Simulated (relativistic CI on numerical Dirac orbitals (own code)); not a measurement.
Electric-dipole lines of Cm XXVII

These numbers are calculated, not measured: Dirac-Coulomb-Breit CI, separate exchange-only KLI orbitals for each configuration, QED by a radiative potential, unscaled Slater integrals (own radial code, finite nucleus).

Configuration list (outside the closed core [Kr] 4d10 4f14): 5s²5p⁶5d², 5s²5p⁶5d5f, 5s²5p⁵5d³, 5s²5p⁶5d6s, 5s²5p⁶5d5g, 5s5p⁶5d³, 5s²5p⁵5d²5f, 5s²5p⁶5d6p, 5s²5p⁶5f6s, 5s²5p⁵5d²5g, 5s5p⁶5d²5f, 5s²5p⁶6s6p, 5s²5p⁶5d6d, 5s²5p⁵5d²6s, 5s²5p⁶5f5g, 5s5p⁶5d²5g, 5s²5p⁶5d6f, 5s²5p⁶5d7s, 5s²5p⁵5d²6p, 5s²5p⁶5g6p, 5s²5p⁶5d7p, 5s²5p⁶5f², 5s²5p⁵5f³, 5s²5p⁶6s², 5s²5p⁵5f6s², 5s²5p⁶5g², 5s²5p⁵5f5g², 5p⁶5d⁴, 5p⁵5d⁵, 5p⁵5d⁴5f, 5s²5p⁶5f6p, 5s²5p⁵5f²6p, 5s²5p⁶6p², 5s²5p⁵5f6p², 5s²5p⁶5g6s, 5s²5p⁵5f5g6s. Double excitations out of closed p, d and f shells are left out; levels of such configurations are missing from the list, as are those of other unlisted configurations, and high levels can miss mixing partners. These lack a partner that the ground configuration has and come out too high: 5s²5p⁵5d²5g, 5s5p⁶5d²5f, 5s²5p⁵5d²6s, 5s5p⁶5d²5g, 5s²5p⁵5d²6p.

| λ vac (nm) | Lower | Upper | A (s⁻¹) | log gf | S velocity/length |
| --- | --- | --- | --- | --- | --- |
| 5.6376 | 5s²5p⁶5d² ³F2 [1] | 5s²5p⁵5d³ ³D°1 [117] | 2.99e+12 | 0.63 | 0.81 |
| 5.6591 | 5s²5p⁶5d² ³F3 [3] | 5s²5p⁵5d³ ¹G°4 [130] | 8.59e+11 | 0.57 | 0.79 |
| 5.7106 | 5s²5p⁶5d² ³P2 [4] | 5s²5p⁵5d³ ³S°1 [131] | 2.88e+12 | 0.63 | 0.78 |
| 5.7250 | 5s²5p⁶5d² ³P1 [5] | 5s²5p⁵5d³ ³D°2 [133] | 2.12e+12 | 0.72 | 0.78 |
| 5.7471 | 5s²5p⁶5d² ¹G4 [6] | 5s²5p⁵5d³ ¹G°4 [130] | 3.13e+12 | 1.14 | 0.75 |
| 5.7929 | 5s²5p⁶5d² ³F4 [7] | 5s²5p⁵5d³ ³F°4 [142] | 1.51e+12 | 0.83 | 0.78 |
| 5.7930 | 5s²5p⁶5d² ³P2 [8] | 5s²5p⁵5d³ ³D°3 [146] | 2.10e+12 | 0.87 | 0.80 |
| 5.8052 | 5s²5p⁶5d² ³F4 [7] | 5s²5p⁵5d³ ³D°3 [141] | 2.01e+12 | 0.85 | 0.84 |
| 5.8122 | 5s²5p⁶5d² ³P2 [8] | 5s²5p⁵5d³ ³P°2 [144] | 2.26e+12 | 0.76 | 0.83 |
| 5.8131 | 5s²5p⁶5d² ³F4 [7] | 5s²5p⁵5d³ ³G°5 [140] | 2.63e+12 | 1.17 | 0.78 |
| 5.8496 | 5s²5p⁶5d² ³F4 [7] | 5s²5p⁵5d³ ³F°4 [139] | 1.43e+12 | 0.82 | 0.76 |
| 5.9462 | 5s²5p⁶5d² ³F2 [1] | 5s²5p⁵5d³ ³F°2 [108] | 2.79e+12 | 0.87 | 0.81 |
| 6.0819 | 5s²5p⁶5d² ³F3 [3] | 5s²5p⁵5d³ ³G°4 [113] | 9.20e+11 | 0.66 | 0.79 |
| 6.1537 | 5s²5p⁶5d² ¹G4 [6] | 5s²5p⁵5d³ ¹H°5 [114] | 1.17e+12 | 0.86 | 0.80 |
| 7.1833 | 5s²5p⁶5d² ³F2 [1] | 5s²5p⁶5d5f ³G°3 [87] | 2.81e+12 | 1.18 | 0.85 |
| 7.3125 | 5s²5p⁶5d² ¹G4 [6] | 5s²5p⁶5d5f ¹H°5 [104] | 7.24e+11 | 0.80 | 0.93 |
| 7.3702 | 5s²5p⁵5d³ ³H°6 [23] | 5s²5p⁵5d²5f ³I7 [355] | 8.45e+11 | 1.01 | 0.83 |
| 7.3741 | 5s²5p⁶5d² ³F3 [3] | 5s²5p⁶5d5f ³G°4 [96] | 1.04e+12 | 0.88 | 0.89 |
| 7.3856 | 5s²5p⁶5d² ³F3 [3] | 5s²5p⁶5d5f ³D°3 [95] | 6.99e+11 | 0.60 | 0.83 |
| 7.4063 | 5s²5p⁵5d³ ³H°6 [23] | 5s²5p⁵5d²5f ³I7 [348] | 1.05e+12 | 1.11 | 0.85 |
| 7.4266 | 5s²5p⁶5d² ³F3 [3] | 5s²5p⁶5d5f ¹G°4 [93] | 4.83e+11 | 0.56 | 0.84 |
| 7.4970 | 5s²5p⁶5d² ³P2 [4] | 5s²5p⁶5d5f ³D°3 [95] | 9.76e+11 | 0.76 | 0.87 |
| 7.5014 | 5s²5p⁶5d² ³P2 [4] | 5s²5p⁶5d5f ¹D°2 [94] | 8.84e+11 | 0.57 | 0.84 |
| 7.5054 | 5s²5p⁶5d² ¹G4 [6] | 5s²5p⁶5d5f ³G°5 [97] | 1.22e+12 | 1.06 | 0.89 |
| 7.5675 | 5s²5p⁵5d³ ³F°3 [13] | 5s²5p⁵5d²5f ³H4 [213] | 8.48e+11 | 0.82 | 0.90 |
| 7.8977 | 5s²5p⁶5d² ³F4 [7] | 5s²5p⁶5d5f ¹H°5 [104] | 7.98e+11 | 0.91 | 0.96 |
| 8.0654 | 5s²5p⁶5d² ³P2 [8] | 5s²5p⁶5d5f ¹F°3 [103] | 1.12e+12 | 0.89 | 0.88 |
| 8.0939 | 5s²5p⁶5d² ³F3 [3] | 5s²5p⁶5d5f ³F°3 [81] | 5.12e+11 | 0.55 | 0.81 |
| 8.2092 | 5s²5p⁶5d² ³F4 [7] | 5s²5p⁶5d5f ¹G°4 [93] | 8.22e+11 | 0.87 | 0.77 |
| 8.4372 | 5s²5p⁶5d² ³F4 [7] | 5s²5p⁵5d³ ³D°3 [91] | 8.58e+11 | 0.81 | 0.83 |

Terms are leading LS components. Brackets give the number of a level in order of energy, since labels repeat. The list gives strong lines, with weight on those to low levels, among the lowest 400 of 6605 levels, so that lines to higher ones, which can be the strongest, are missing. Levels whose partners in the same complex of configurations lie outside the list can be far off, and so can their lines. Rates are taken at the computed energies, electric ones in the length gauge. A velocity-to-length ratio far from 1 marks an uncertain rate.

At this charge energies of transitions that change n are usually good to better than 1 %, and those within a shell (Δn = 0) to a few per cent. Terms inside the open d or f shell come out 10 to 20 % too wide with unscaled integrals.

LS names give the leading component of a level, which can be under half, so a name can repeat, a term be missing and a line seem to break the LS rules.

Time and hardware: the calculation behind this took 8.3 s (wall time) on one thread of AMD EPYC 9R45 (Zen 5). The host was shared with other jobs.
